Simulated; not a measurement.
Kohn–Sham single points on C6H17Cl2HfNSi, SMILES `C[N](C)[Hf]([Cl])([Cl])[CH2][Si](C)(C)C`.

```yaml
crystal:
  periodic: [false, false, false]
  atoms:
    - {symbol: C, position_ang: [0.287086, 1.300757, 2.839930]}
    - {symbol: N, position_ang: [0.105535, 1.882942, 1.528590]}
    - {symbol: C, position_ang: [1.197129, 2.738254, 1.129048]}
    - {symbol: Hf, position_ang: [-1.548483, 1.389499, 0.525385]}
    - {symbol: Cl, position_ang: [-1.619266, 2.462426, -1.574788]}
    - {symbol: Cl, position_ang: [-3.432523, 1.651831, 1.927999]}
    - {symbol: C, position_ang: [-1.309558, -0.767471, 0.226254]}
    - {symbol: Si, position_ang: [-0.121343, -1.364371, -1.097753]}
    - {symbol: C, position_ang: [-0.944563, -1.256271, -2.777030]}
    - {symbol: C, position_ang: [0.372038, -3.144851, -0.764549]}
    - {symbol: C, position_ang: [1.433498, -0.308712, -1.093103]}
    - {symbol: H, position_ang: [1.182754, 0.666110, 2.875941]}
    - {symbol: H, position_ang: [-0.569858, 0.676487, 3.117784]}
    - {symbol: H, position_ang: [0.384541, 2.074533, 3.612386]}
    - {symbol: H, position_ang: [1.326155, 3.571585, 1.832272]}
    - {symbol: H, position_ang: [1.017414, 3.159953, 0.138021]}
    - {symbol: H, position_ang: [2.143398, 2.182513, 1.090834]}
    - {symbol: H, position_ang: [-2.300933, -1.202830, 0.032523]}
    - {symbol: H, position_ang: [-0.970370, -1.175836, 1.190332]}
    - {symbol: H, position_ang: [-1.242046, -0.231476, -3.012540]}
    - {symbol: H, position_ang: [-1.838918, -1.884286, -2.815884]}
    - {symbol: H, position_ang: [-0.265619, -1.596862, -3.563665]}
    - {symbol: H, position_ang: [1.053036, -3.517374, -1.535171]}
    - {symbol: H, position_ang: [0.876146, -3.239514, 0.201252]}
    - {symbol: H, position_ang: [-0.504871, -3.797514, -0.747363]}
    - {symbol: H, position_ang: [1.223339, 0.722974, -1.390307]}
    - {symbol: H, position_ang: [1.894115, -0.286259, -0.101504]}
    - {symbol: H, position_ang: [2.172146, -0.706237, -1.794895]}
basis:
  gaussian: {orbitals: def2-TZVPP}
hamiltonian: {xc: r2scan, dispersion: d4}
output: {forces: true, orbitals: {seedname: orbitals}}
```

```sh
$ dft run in.yaml --threads 11 --pin off --events-out ev --progress --plain --max-ram 174080MiB --backend cuda --devices 0, --max-vram 75GiB
```

It prints (some lines left out):

```
Functional definition: r2SCAN
3472 factors; their error is unknown
mean field evaluation 1: about -42186.8749 eV, gradient 1.3e2 eV
mean field evaluation 2: about -42027.6175 eV, gradient 2.8e2 eV
mean field evaluation 4: about -42221.7310 eV, gradient 3.3e1 eV
mean field evaluation 8: about -42224.2241 eV, gradient 5.1e-1 eV
mean field evaluation 16: about -42224.1471 eV, gradient 3.4e-2 eV
mean field -42224.14714169 eV, -1551.7087869023 hartree, gradient 7.9e-5 eV, S^2 0.000000; 0 other end points of the search recorded, 0 dependent functions left out
reference -42224.14716110 eV, -1551.7087876154 hartree; 60, 60 occupied and 577, 577 virtual orbitals, 3472 factors
Total energy: -42224.41090548 eV, -1551.7184800426 hartree
Atom 0 at     0.287086     1.300757     2.839930 Å, force     0.014854    -0.095698     0.202306 eV/Å
Atom 1 at     0.105535     1.882942     1.528590 Å, force    -0.054044     0.006140    -0.074297 eV/Å
Atom 2 at     1.197129     2.738254     1.129048 Å, force     0.169002     0.137414    -0.061807 eV/Å
Atom 3 at    -1.548483     1.389499     0.525385 Å, force    -0.078964    -0.033623    -0.038219 eV/Å
Atom 4 at    -1.619266     2.462426    -1.574788 Å, force    -0.003568     0.049708    -0.089068 eV/Å
Atom 5 at    -3.432523     1.651831     1.927999 Å, force    -0.082550     0.011410     0.066166 eV/Å
Atom 6 at    -1.309558    -0.767471     0.226254 Å, force     0.007990    -0.043994    -0.013235 eV/Å
Atom 7 at    -0.121343    -1.364371    -1.097753 Å, force    -0.012313    -0.011115    -0.006262 eV/Å
Atom 8 at    -0.944563    -1.256271    -2.777030 Å, force     0.004997     0.002732     0.007202 eV/Å
Atom 9 at     0.372038    -3.144851    -0.764549 Å, force     0.003200     0.002913    -0.005429 eV/Å
Atom 10 at     1.433498    -0.308712    -1.093103 Å, force    -0.003878    -0.008354    -0.001186 eV/Å
Atom 11 at     1.182754     0.666110     2.875941 Å, force     0.011671    -0.001874    -0.001070 eV/Å
Atom 12 at    -0.569858     0.676487     3.117784 Å, force     0.001626     0.006748    -0.014147 eV/Å
Atom 13 at     0.384541     2.074533     3.612386 Å, force     0.003892     0.007567     0.002558 eV/Å
Atom 14 at     1.326155     3.571585     1.832272 Å, force     0.003758     0.001177     0.007453 eV/Å
Atom 15 at     1.017414     3.159953     0.138021 Å, force    -0.005439    -0.009699     0.006815 eV/Å
Atom 16 at     2.143398     2.182513     1.090834 Å, force     0.008333    -0.005609     0.004409 eV/Å
Atom 17 at    -2.300933    -1.202830     0.032523 Å, force    -0.007053    -0.005211     0.010094 eV/Å
Atom 18 at    -0.970370    -1.175836     1.190332 Å, force    -0.007157    -0.003428     0.010054 eV/Å
Atom 19 at    -1.242046    -0.231476    -3.012540 Å, force     0.000283    -0.027187    -0.011255 eV/Å
Atom 20 at    -1.838918    -1.884286    -2.815884 Å, force     0.009251     0.011988    -0.014683 eV/Å
Atom 21 at    -0.265619    -1.596862    -3.563665 Å, force    -0.018443     0.006257    -0.000876 eV/Å
Atom 22 at     1.053036    -3.517374    -1.535171 Å, force    -0.006549    -0.009143     0.015053 eV/Å
Atom 23 at     0.876146    -3.239514     0.201252 Å, force    -0.006061    -0.013418    -0.015400 eV/Å
Atom 24 at    -0.504871    -3.797514    -0.747363 Å, force     0.021408    -0.001494     0.003204 eV/Å
Atom 25 at     1.223339     0.722974    -1.390307 Å, force     0.014783     0.001227     0.010494 eV/Å
Atom 26 at     1.894115    -0.286259    -0.101504 Å, force     0.006991     0.011685    -0.009407 eV/Å
Atom 27 at     2.172146    -0.706237    -1.794895 Å, force     0.003981     0.012884     0.010532 eV/Å
Dipole moment:     0.551764    -0.115577     0.238523 e Å
```

Run time 3.4 s (11 threads of an AMD EPYC 7R13 on a shared host and a whole NVIDIA H100 80 GB); peak host memory 1.3 GiB.

The same input with `hamiltonian: {xc: {name: r2SCANh}, dispersion: d4}` and no forces (abridged; 3.1 s):

```
Functional definition: r2SCANh
mean field evaluation 16: about -42223.2504 eV, gradient 1.3e-3 eV
mean field -42223.25036382 eV, -1551.6758309234 hartree, gradient 2.5e-5 eV, S^2 0.000000
Total energy: -42223.53294880 eV, -1551.6862157297 hartree
```

With the line `hamiltonian: {xc: {name: CAM-B3LYP}, dispersion: d4}` and no forces (abridged; 3 s):

```
Functional definition: CAM-B3LYP
mean field evaluation 16: about -42225.6467 eV, gradient 7.6e-4 eV
mean field -42225.64674654 eV, -1551.7638963640 hartree, gradient 3.9e-5 eV, S^2 0.000000
Total energy: -42226.46903455 eV, -1551.7941148909 hartree
```

The same input with `hamiltonian: {xc: {name: BHLYP}, dispersion: d4}` and no forces (abridged; 2.7 s):

```
Functional definition: BHLYP
mean field evaluation 16: about -42222.5602 eV, gradient 7.5e-4 eV
mean field -42222.56017211 eV, -1551.6504668460 hartree, gradient 3.0e-5 eV, S^2 0.000000
Total energy: -42223.72746488 eV, -1551.6933640639 hartree
```

With the line `hamiltonian: {xc: {name: LC-wPBE}}` and no forces (abridged; 2.9 s):

```
Functional definition: LC-wPBE
mean field evaluation 16: about -42216.9129 eV, gradient 8.5e-4 eV
mean field -42216.91285401 eV, -1551.4429317335 hartree, gradient 2.7e-5 eV, S^2 0.000000
Total energy: -42216.91285402 eV, -1551.4429317340 hartree
```
